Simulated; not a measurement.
Question: All-electron atom: the einsteinium ion Es2+ in [Rn] 5f11. Calculated with a radial shooting solver on a logarithmic mesh with Libxc functionals: Dirac Kohn-Sham, exchange-only LDA, spin-unpolarised, spherical densities, finite nucleus; open shells fill j = l - 1/2 first; Fermi nuclear charge, rms radius 5.85 fm (estimated from 0.836 A^(1/3) + 0.57 fm). Some entries of the table are withheld. Estimate them.

orbital,occ.,eigenvalue (eV),<r^2> (bohr^2)
1s1/2,2,-138498.9,0.0002118
2s1/2,2,-26626.86,0.003079
2p1/2,2,(1),0.002078
2p3/2,4,(2),0.003234
3s1/2,2,-6883.169,0.01999
3p1/2,2,-6489.748,0.01778
3p3/2,4,-5188.370,0.02381
3d3/2,4,-4563.827,0.01769
3d5/2,6,-4311.602,0.01927
4s1/2,2,-1833.142,0.09131
4p1/2,2,-1649.948,0.09005
4p3/2,4,-1298.080,0.1160
4d3/2,4,-1006.954,0.1132
4d5/2,6,-944.1157,0.1211
4f5/2,6,-560.1017,0.1101
4f7/2,8,-542.7594,0.1138
5s1/2,2,-428.8113,0.3744
5p1/2,2,(3),0.3992
5p3/2,4,(4),0.5158
5d3/2,4,-151.5650,0.6274
5d5/2,6,-138.1146,0.6761
6s1/2,2,-70.8205,1.838
6p1/2,2,-48.5190,2.304
6p3/2,4,-34.6885,3.289
5f5/2,6,-18.3879,1.594
5f7/2,5,-16.6042,1.737
7s1/2,0,(5),(6)
6d3/2,0,-12.6354,8.019
6d5/2,0,-11.8859,8.904
7p1/2,0,-10.5518,17.41
7p3/2,0,-8.9308,23.27
6f5/2,0,-3.7034,68.50
6f7/2,0,-3.6886,69.50

Answer: 
(1) 2p1/2 eigenvalue (eV): -25787.98
(2) 2p3/2 eigenvalue (eV): -20244.90
(3) 5p1/2 eigenvalue (eV): -353.2807
(4) 5p3/2 eigenvalue (eV): -262.4413
(5) 7s1/2 eigenvalue (eV): -14.7570
(6) 7s1/2 <r^2> (bohr^2): 12.03

Cost: the calculation behind this needed 0.29 s (wall time) on one thread (processor not recorded).
